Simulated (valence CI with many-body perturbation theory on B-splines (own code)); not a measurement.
**Valence orbitals of Mt5+**

Level of theory: valence CI with perturbative core correlation (CI+MBPT): four valence electrons over a frozen Dirac-Fock core [Rn] 5f14, radial functions for each j: 9 s, 9 p, 10 d, 8 f, 5 g, 3 h, 1 i, with the one-electron correlation potential Σ1, the two-electron term Σ2, the three-electron term Σ3, Breit, model QED; selected CI, second order for the rest, scaled by the run's own slope (own B-spline code, finite nucleus).

No measured levels were compared; by estimate terms of the open shell hold to 2 to 4 % of their energy, and close levels can change places; different configurations can be misplaced against each other by 1,000 to 8,000 cm⁻¹. Core correlation moves these levels by up to 14000 cm⁻¹, and in measured spectra 5 to 20 % of such shifts remained as error; rates that hang on mixing are uncertain with them. The start configuration was taken from a lighter ion of the sequence.

These are the spectroscopic orbitals of the CI (the correlating ones are not listed), shaped by the core and the other valence electrons. h is the expectation value of the core's Dirac-Fock operator, without the valence repulsion; Σ1 is computed up to l = 3 at one energy for each symmetry, that of its lowest orbital but kept below the first core excitation, so for empty shells it is not the orbital's own correlation shift; Breit and QED include the response of the core.

```tsv
Orbital	h (hartree)	Σ1 (cm⁻¹)	Breit (cm⁻¹)	QED (cm⁻¹)	⟨r⟩ (bohr)
7s1/2	-3.4825	-11712	519	554	2.191
8s1/2	-1.9763	-2958	179	183	4.026
9s1/2	-1.2923	-1346	90.3	93.0	6.272
7p1/2	-3.0349	-10207	714	64.6	2.453
8p1/2	-1.775	-2887	265	24.2	4.420
9p1/2	-1.1835	-1384	137	13.0	6.788
7p3/2	-2.6816	-5996	197	60.1	2.824
8p3/2	-1.6166	-1980	81.3	24.8	4.884
9p3/2	-1.0984	-1013	58.2	14.0	7.321
6d3/2	-3.9595	-14730	342	-184	1.610
7d3/2	-2.0739	-2820	106	-30.9	3.557
8d3/2	-1.3298	-1238	53.9	-14.2	5.846
6d5/2	-3.8332	-12280	52.9	-115	1.682
7d5/2	-2.0251	-2598	37.1	-17.9	3.656
8d5/2	-1.3051	-1171	22.3	-8.1	5.967
6f5/2	-2.2389	-6655	-42.9	-31.7	2.906
7f5/2	-1.4084	-2670	-21.1	-16.8	5.226
6f7/2	-2.2274	-6068	-76.0	-26.5	2.926
7f7/2	-1.4011	-2408	-38.7	-13.8	5.256
5g7/2	-1.4809		-6.6	-1.4	4.406
5g9/2	-1.4827		-6.8	-1.4	4.398
```

Among the shells of the start configuration 6d4, Σ1 is largest in size for 6d3/2, where it is 1.7 % of h.

Lowest root of each symmetry, sizes in configuration state functions:

```json
{"J": "0", "Parity": "even", "Roots": "7", "Reference": "30", "Variational": "20880", "Second order": "421910", "Change by selected CI (cm⁻¹)": "-6420", "Change by second order (cm⁻¹)": "-13"}
{"J": "1", "Parity": "even", "Roots": "10", "Reference": "55", "Variational": "31839", "Second order": "985047", "Change by selected CI (cm⁻¹)": "-5367", "Change by second order (cm⁻¹)": "-27"}
{"J": "2", "Parity": "even", "Roots": "16", "Reference": "83", "Variational": "30921", "Second order": "1440548", "Change by selected CI (cm⁻¹)": "-5712", "Change by second order (cm⁻¹)": "-76"}
{"J": "3", "Parity": "even", "Roots": "13", "Reference": "72", "Variational": "29184", "Second order": "1730983", "Change by selected CI (cm⁻¹)": "-6297", "Change by second order (cm⁻¹)": "-120"}
{"J": "4", "Parity": "even", "Roots": "13", "Reference": "63", "Variational": "29434", "Second order": "2109892", "Change by selected CI (cm⁻¹)": "-7062", "Change by second order (cm⁻¹)": "-138"}
{"J": "5", "Parity": "even", "Roots": "6", "Reference": "33", "Variational": "29482", "Second order": "1435370", "Change by selected CI (cm⁻¹)": "-7353", "Change by second order (cm⁻¹)": "-104"}
{"J": "6", "Parity": "even", "Roots": "3", "Reference": "18", "Variational": "27566", "Second order": "1201464", "Change by selected CI (cm⁻¹)": "-7991", "Change by second order (cm⁻¹)": "-56"}
{"J": "2", "Parity": "odd", "Roots": "1", "Reference": "86", "Variational": "17065", "Second order": "681588", "Change by selected CI (cm⁻¹)": "-5772", "Change by second order (cm⁻¹)": "-59"}
```

Time and hardware: the calculation behind this took 7.7 min (wall time) on one thread of Intel Xeon at 2.3 GHz. The host was shared with other jobs.
